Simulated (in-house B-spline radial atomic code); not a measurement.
Radial electron density of Rn⁶⁺, [Xe] 4f14 5d10 6s2. Level of theory: scalar-relativistic (X2C) HSE06, spin-polarised, spherical fractional occupations, Fermi nucleus of rms radius 5.6915 fm; calculated with a radial B-spline atomic code at the basis-set limit.

One-electron X2C: radii and densities carry no picture-change correction, so inner-shell <1/r> comes out high (for 1s by about 2 % at Z = 33, 5 % at 54, 10 % at 75, 30 % at 118) and <r> low.

Columns: r (bohr), 4πr²n(r) (electrons per bohr), bar.

```
0.000233    4.296 #
0.000289    5.703 ##
0.000358    7.514 ##
0.000444    9.862 ###
0.000551    12.89 ###
0.000684    16.77 #####
0.000849    21.68 ######
 0.00105    27.72 #######
 0.00131    35.51 ##########
 0.00162    44.59 ############
 0.00201    55.49 ###############
  0.0025    68.16 ##################
  0.0031    81.88 ######################
 0.00385    96.18 ##########################
 0.00477    109.6 ##############################
 0.00592    120.6 #################################
 0.00735    127.2 ##################################
 0.00912    128.1 ###################################
  0.0113      123 #################################
   0.014    114.5 ###############################
  0.0174    107.4 #############################
  0.0216    108.8 #############################
  0.0268    122.5 #################################
  0.0333      145 #######################################
  0.0413      163 ############################################
  0.0512    162.7 ############################################
  0.0636    144.5 #######################################
  0.0789    129.4 ###################################
  0.0979    137.3 #####################################
   0.121      155 ##########################################
   0.151    146.5 ########################################
   0.187    110.5 ##############################
   0.232    90.92 #########################
   0.288    103.2 ############################
   0.357    105.3 ############################
   0.443    75.57 ####################
    0.55    44.15 ############
   0.683    32.46 #########
   0.847    28.24 ########
    1.05    20.15 #####
     1.3     11.2 ###
    1.62    5.058 #
    2.01    1.899 #
    2.49   0.5124 
    3.09  0.08115 
    3.84 0.006016 
    4.76 0.000188 
    5.91 1.525e-06
```

On this grid the curve has 4 maxima, near 0.00912, 0.0413, 0.121, 0.357 bohr.

The 6s down radial function P(r) = rR(r), positive near the nucleus:

```tsv
r (bohr)	P
0.000233	0.02897
0.000358	0.03827
0.000551	0.05003
0.000849	0.06464
0.00131	0.08221
0.00201	0.1016
0.0031	0.1205
0.00477	0.1326
0.00735	0.1268
0.0113	0.08712
0.0216	-0.05757
0.0333	-0.1629
0.0512	-0.1466
0.0789	0.07217
0.121	0.2493
0.187	-0.03732
0.288	-0.348
0.443	0.1647
0.683	0.4846
1.05	-0.3771
1.62	-0.9374
2.49	-0.455
3.84	-0.05397
```

Timing: the calculation behind this took 3.8 s of wall time on one thread (processor not recorded).
